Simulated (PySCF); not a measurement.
**Two-component Hartree-Fock for Lr(66+) (lawrencium, charge +66)**

Start: [Kr] 4d1; 4d3/2 filled at m_j = +3/2. Calculated with PySCF 2.14 in an even-tempered Gaussian basis (15 s from 13 bohr⁻², ratio 2.8; 14 p from 17 bohr⁻², ratio 2.8; 9 d from 17 bohr⁻², ratio 2.8; 3 f from 59 bohr⁻², ratio 3): generalised Hartree-Fock with the X2C-1e Hamiltonian and a Gaussian nucleus; one run each with spin-orbit coupling (SO) switched off, then screened by Boettger's factors.

```json
{"spinor shell": "1s1/2", "electrons": "2", "ε, spin-free (eV)": "-158224.1", "ε, screened SO (eV)": "-158050.9", "weight of nominal j (screened SO)": "1.000", "rms radius, screened SO (bohr)": "0.0127"}
{"spinor shell": "2s1/2", "electrons": "2", "ε, spin-free (eV)": "-34481.2", "ε, screened SO (eV)": "-34423.0", "weight of nominal j (screened SO)": "1.000", "rms radius, screened SO (bohr)": "0.0516"}
{"spinor shell": "2p1/2", "electrons": "2", "ε, spin-free (eV)": "-28287.2", "ε, screened SO (eV)": "-33454.5", "weight of nominal j (screened SO)": "1.000", "rms radius, screened SO (bohr)": "0.0427"}
{"spinor shell": "2p3/2", "electrons": "4", "ε, spin-free (eV)": "-28287.2", "ε, screened SO (eV)": "-26623.4", "weight of nominal j (screened SO)": "1.000", "rms radius, screened SO (bohr)": "0.0538"}
{"spinor shell": "3s1/2", "electrons": "2", "ε, spin-free (eV)": "-11998.3", "ε, screened SO (eV)": "-11977.2", "weight of nominal j (screened SO)": "1.000", "rms radius, screened SO (bohr)": "0.131"}
{"spinor shell": "3p1/2", "electrons": "2", "ε, spin-free (eV)": "-10281.6", "ε, screened SO (eV)": "-11548.0", "weight of nominal j (screened SO)": "1.000", "rms radius, screened SO (bohr)": "0.124"}
{"spinor shell": "3p3/2", "electrons": "4", "ε, spin-free (eV)": "-10281.6", "ε, screened SO (eV)": "-9853.3", "weight of nominal j (screened SO)": "1.000", "rms radius, screened SO (bohr)": "0.144"}
{"spinor shell": "3d3/2", "electrons": "4", "ε, spin-free (eV)": "-9039.2", "ε, screened SO (eV)": "-9225.2", "weight of nominal j (screened SO)": "1.000", "rms radius, screened SO (bohr)": "0.124"}
{"spinor shell": "3d5/2", "electrons": "6", "ε, spin-free (eV)": "-9039.2", "ε, screened SO (eV)": "-8900.3", "weight of nominal j (screened SO)": "1.000", "rms radius, screened SO (bohr)": "0.129"}
{"spinor shell": "4s1/2", "electrons": "2", "ε, spin-free (eV)": "-5651.9", "ε, screened SO (eV)": "-5644.5", "weight of nominal j (screened SO)": "1.000", "rms radius, screened SO (bohr)": "0.275"}
{"spinor shell": "4p1/2", "electrons": "2", "ε, spin-free (eV)": "-5037.4", "ε, screened SO (eV)": "-5462.3", "weight of nominal j (screened SO)": "1.000", "rms radius, screened SO (bohr)": "0.266"}
{"spinor shell": "4p3/2", "electrons": "4", "ε, spin-free (eV)": "-5037.4", "ε, screened SO (eV)": "-4890.4", "weight of nominal j (screened SO)": "1.000", "rms radius, screened SO (bohr)": "0.293"}
{"spinor shell": "4d3/2", "electrons": "1", "ε, spin-free (eV)": "-4564.9", "ε, screened SO (eV)": "-4628.5", "weight of nominal j (screened SO)": "1.000", "rms radius, screened SO (bohr)": "0.280"}
```

| quantity | spin-free | screened SO |
| --- | --- | --- |
| E (hartree) | -33697.48582 | -33892.42520 |
| M_J | 3/2 | 3/2 |
| ⟨J²⟩ | 4.120 | 3.750 |
| ⟨L²⟩ | 6.000 | 6.369 |
| ⟨S²⟩ | 0.750 | 1.119 |

Each row is a mean over spinors that exchange with the open shell spreads, by up to 20.398 eV (4p1/2).

Breit and QED terms are absent; they matter most for the inner s and p1/2 levels.

Densities and radii are taken from the X2C orbitals without a picture-change correction, which distorts them close to the nucleus.

Without spin-orbit coupling the j labels of p, d and f shells carry no meaning; the spin-free column gives the mean over the occupied spinors of each nl shell, and its ⟨J²⟩ belongs to a mixture of degenerate components.
